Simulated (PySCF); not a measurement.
Consider 2-fluorophenol, `Oc1ccccc1F` (C6H5FO). Non-hydrogen atoms are numbered in `[OH:1][c:2]1[cH:3][cH:4][cH:5][cH:6][c:7]1[F:8]`. These are map numbers, not IUPAC locants.

Computed at ωB97X-D3(BJ)/ma-def2-TZVP // PBE0-D3(BJ)/ma-def2-SVP with PySCF (density fitting, grid level 2). The prefix ma- adds one diffuse s and one diffuse p function on all atoms but H. Zero-point and thermal terms (298.15 K, 1 bar) come from unscaled GFN2-xTB harmonic frequencies, with soft modes damped to free rotors in the entropy. These were taken at the GFN2-xTB minima.

Question: Rank these of its positions by gas-phase deprotonation enthalpy, most acidic first.
A. C6 (aromatic carbon)
B. C4 (aromatic carbon)
C. O1 (phenolic oxygen)
D. C3 (aromatic carbon)

Answer: C (1448 kJ/mol), D (1609 kJ/mol), A (1634 kJ/mol), B (1662 kJ/mol).

Not ranked, since the method can't order them against a listed neighbour: C5 (1667 kJ/mol).

Question: For C4 (aromatic carbon), what are ΔE (electronic) and ΔG(298 K) of the loss of the proton?

Answer: ΔE = 1694 and ΔG = 1628 kJ/mol, beside ΔH = 1662 kJ/mol. The product is `Oc1c[c-]ccc1F`.

Question: Of those listed, which site of deprotonation is favoured in dichloromethane (IEF-PCM), and by how much?

Answer: O1 (phenolic oxygen), by 165 kJ/mol over C6 (aromatic carbon); the gas phase favours the same one.

Note: the order of C4 and C5 is undecided: the gaps lie inside the method's error (some 10 kJ/mol, one structure a species).

Cost: the PySCF run behind this (13 atoms in its input) took 11 min (wall time) on one thread of Arm Neoverse V2, with a peak memory of 1.7 GiB. The host was shared, so the time is rough.
